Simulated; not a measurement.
The numbers below are computed, except where a source is named.
All-electron atom: Lr102+ in 1s1 (the NIST ground configuration).

Code: a radial shooting solver on a logarithmic mesh with Libxc functionals. Model: scalar-relativistic Kohn-Sham, LB94 model potential, spin-polarised, spherical densities, finite nucleus; open shells are filled with parallel spins first (spin-orbit coupling, left out, can overturn this in heavy ions); Fermi nuclear charge, rms radius 5.95 fm (estimated from 0.836 A^(1/3) + 0.57 fm).

Energy parts (eV):
part                  energy
kinetic            259077.95
electron-nucleus  -432401.20
Hartree              1168.08
(The LB94 potential has no energy functional, so no total or exchange-correlation energy is given.)

Orbitals (lengths in bohr, moments of r in powers of bohr; r(90%) holds 90 % of the orbital's charge):
orbital  occ.  eigenvalue (eV)      <r>  r(90%)
1s up       1        -173114.8  0.01130  0.0212

The highest occupied level is 1s up at -173115 eV. The electron density at the nucleus is 7.426e+06 e/bohr^3 (large components only).

The calculation behind this took 0.03 s of wall time on one thread (processor not recorded).
